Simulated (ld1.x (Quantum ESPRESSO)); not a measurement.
## Logarithmic derivatives: ytterbium (Yb), TM

```json
{
  "Element": "ytterbium (Yb)",
  "Generator": "ld1.x (Quantum ESPRESSO) 7.5",
  "Type": "norm-conserving Troullier–Martins (Kleinman–Bylander form)",
  "Functional": "PBE",
  "Relativity": "fully relativistic",
  "Frozen core": "[Kr] 4d10",
  "Valence charge": "24",
  "Reference configuration": "4f14 5s2 5p6 5d0 6s0 6p0 (charge +2)",
  "Partial waves": "5p (bound): rc 2.15 bohr; 5d (bound, empty): rc 2.20 bohr; 4f (bound): rc 1.00 bohr; 5s (bound): rc 1.90 bohr",
  "Local potential": "the s channel",
  "Core correction": "Bessel-smoothed model core inside 0.70 bohr"
}
```

Open shells are filled in proportion to 2j + 1 (rel_dist='average').

The phase is arctan(r·u′/u) with u = r·R(r), unwrapped; energies in Ry, scanned from -7 to 5 Ry. A pole is an energy at which the radial function vanishes at the test radius. The pseudo phase is shifted by a multiple of π to meet the all-electron one at the reference energy, and phase errors are pseudo minus all-electron; the curves can meet again beyond the range given. Levels narrower than the energy grid can be missing from the lists of poles.

Q: For each channel, where are the poles, and over which energies does the pseudopotential scatter like the atom?

A:

```json
{"channel": "s", "radius (bohr)": "2.39", "reference energy (Ry)": "-5.12", "poles, all-electron": "-4.96, 3.84", "poles, pseudo": "-4.96, 1.65", "unbroken range about the reference energy with phases within 0.05 rad": "below -2.3", "phase error 1 Ry above the reference energy (rad)": "-0.006"}
{"channel": "p1/2", "radius (bohr)": "2.39", "reference energy (Ry)": "-3.42", "poles, all-electron": "-3.10", "poles, pseudo": "-3.11, 2.68", "unbroken range about the reference energy with phases within 0.05 rad": "below -1.4", "phase error 1 Ry above the reference energy (rad)": "-0.012"}
{"channel": "p3/2", "radius (bohr)": "2.39", "reference energy (Ry)": "-2.97", "poles, all-electron": "-2.51", "poles, pseudo": "-2.52", "unbroken range about the reference energy with phases within 0.05 rad": "below 0.1", "phase error 1 Ry above the reference energy (rad)": "-0.003"}
{"channel": "d3/2", "radius (bohr)": "2.39", "reference energy (Ry)": "-1.00", "poles, all-electron": "0.42", "poles, pseudo": "0.42", "unbroken range about the reference energy with phases within 0.05 rad": "the whole range", "phase error 1 Ry above the reference energy (rad)": "-0.000"}
{"channel": "d5/2", "radius (bohr)": "2.39", "reference energy (Ry)": "-0.97", "poles, all-electron": "0.53", "poles, pseudo": "0.52", "unbroken range about the reference energy with phases within 0.05 rad": "below 3.5", "phase error 1 Ry above the reference energy (rad)": "-0.001"}
{"channel": "f5/2", "radius (bohr)": "2.39", "reference energy (Ry)": "-1.35", "poles, all-electron": "-1.29, 4.36", "poles, pseudo": "-1.29, 4.40", "unbroken range about the reference energy with phases within 0.05 rad": "below 0.5", "phase error 1 Ry above the reference energy (rad)": "-0.013"}
{"channel": "f7/2", "radius (bohr)": "2.39", "reference energy (Ry)": "-1.25", "poles, all-electron": "-1.19, 4.40", "poles, pseudo": "-1.19, 4.43", "unbroken range about the reference energy with phases within 0.05 rad": "below 0.5", "phase error 1 Ry above the reference energy (rad)": "-0.014"}
```

A Bessel basis up to 400 Ry misses an occupied level by 0.57 Ry, so cutoffs and ghosts were not judged.

Phases in the f5/2 channel:

```tsv
E (Ry)	all-electron	pseudo
-7.00	1.413	1.412
-6.48	1.406	1.406
-5.96	1.399	1.399
-5.44	1.391	1.391
-4.92	1.382	1.382
-4.40	1.372	1.371
-3.88	1.359	1.358
-3.36	1.343	1.341
-2.84	1.322	1.320
-2.32	1.291	1.289
-1.80	1.228	1.224
-1.28	-1.612	-1.614
-0.76	-1.883	-1.891
-0.24	-1.980	-1.994
0.28	-2.120	-2.152
0.80	-2.408	-2.492
1.32	-3.103	-3.287
1.84	-3.952	-4.057
2.36	-4.339	-4.380
2.88	-4.510	-4.529
3.40	-4.606	-4.614
3.92	-4.670	-4.672
4.44	-4.719	-4.715
4.96	-4.762	-4.752
```

The calculation behind this took 4.9 s (wall time) on one thread (processor not recorded).
